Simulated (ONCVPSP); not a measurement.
## Cutoff test, C (Z = 6), ONCV

ONCVPSP 4.0.1 input, shortened (lines: element, Z, core and valence counts, functional; n l f; lmax; l rc ep ncon nbas qcut; lloc lpopt rc5 dvloc0; l nproj debl; icmod fcfact rcfact), PBE, scalar-relativistic:

```
  C 6.00    1    2        4      upf
    1    0    2.00
    2    0    2.00
    2    1    2.00
    2
    0    1.00    0.00    4    9    7.10
    1    1.85    0.00    5   10    8.10
    2    1.75    0.02    4    7    6.10
    4    5    0.60    0.00
    0    2    1.90
    1    3    2.50
    2    2    2.90
    0    0.00    0.00
```

Task: For each optimised wave give the share of its norm inside rc, the residual kinetic energy above qcut (Ha) and the cutoffs (Ha) for errors of 10, 1, 0.1 and 0.01 mHa per electron.

Result:

```
         wave  norm inside rc  residual KE  10 mHa  1 mHa  0.1 mHa     0.01 mHa
           2s           0.205      1.4e-04    13.0   20.0     26.6         81.2
s projector 2           0.121      5.8e-04    13.6   21.4    198.7        309.1
           2p           0.611      1.9e-07    13.6   19.3     24.0         27.6
p projector 2           0.201      7.3e-06    17.7   23.6     28.4         32.2
p projector 3           0.170      5.6e-05    21.7   27.0     31.6         49.0
d projector 1           0.000      1.7e-04     0.0    0.1     72.1  not reached
d projector 2           0.166      1.1e-03    11.7   18.9     61.2         74.7
```

The occupied waves need 20 Ha and 27 Ha for 1 and 0.1 mHa. Rows with under 1 % of the norm inside rc give no meaningful cutoff. Its largest configuration-test error is +411 meV.

Timing: the ONCVPSP run behind this took 5.2 s of wall time on one thread (processor not recorded).
